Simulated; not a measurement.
The numbers below are computed, except where a source is named.
Trend from Rf2+ to Hs2+: ionisation energy by Delta-SCF between NIST ground configurations, and size. Level of theory: Dirac Kohn-Sham, PBE, spin-unpolarised, spherical densities, finite nucleus; open shells are shared between the two j in proportion to 2j + 1; Fermi nuclear charge, rms radius of each element as measured or else 0.836 A^(1/3) + 0.57 fm (a radial shooting solver on a logarithmic mesh with Libxc functionals).

| species | configuration | configuration of the ion | IE (eV) | NIST (eV) | kind | -e(HOMO) (eV) | outermost | <r> outermost (bohr) |
|---|---|---|---|---|---|---|---|---|
| Rf2+ | [Rn] 5f14 7s2 | [Rn] 5f14 7s1 | 24.066 | 23.84 | theory | 20.274 (7s1/2) | 7s1/2 | 2.84 |
| Db2+ | [Rn] 5f14 6d2 7s1 | [Rn] 5f14 6d2 | 24.474 | 23 | theory | 18.049 (6d5/2) | 7s1/2 | 2.77 |
| Sg2+ | [Rn] 5f14 6d3 7s1 | [Rn] 5f14 6d3 | 25.706 | 25.8 | semi-emp. | 19.449 (6d5/2) | 7s1/2 | 2.67 |
| Bh2+ | [Rn] 5f14 6d4 7s1 | [Rn] 5f14 6d4 | 26.889 | 26.7 | semi-emp. | 20.805 (6d5/2) | 7s1/2 | 2.58 |
| Hs2+ | [Rn] 5f14 6d5 7s1 | [Rn] 5f14 6d4 7s1 | 28.436 | 29.3 | semi-emp. | 22.127 (6d5/2) | 7s1/2 | 2.50 |

Reference values: NIST Atomic Spectra Database (exp. = measured, semi-emp. = semi-empirical, theory = theoretical value adopted there). Spin polarisation and multiplet splitting are left out, so open shells lie too high by an amount that depends on their filling. Sharing an open shell by 2j + 1 raises it above the true ground level by a part of the spin-orbit splitting, which enters the differences from NIST.

Beside tabulated values, note that spin-unpolarised runs miss the spin-polarisation part of the exchange energy of open shells.

Run times: 10 timed runs behind this took 0.25 to 0.27 s of wall time each (median 0.27 s), on one thread (processor not recorded).
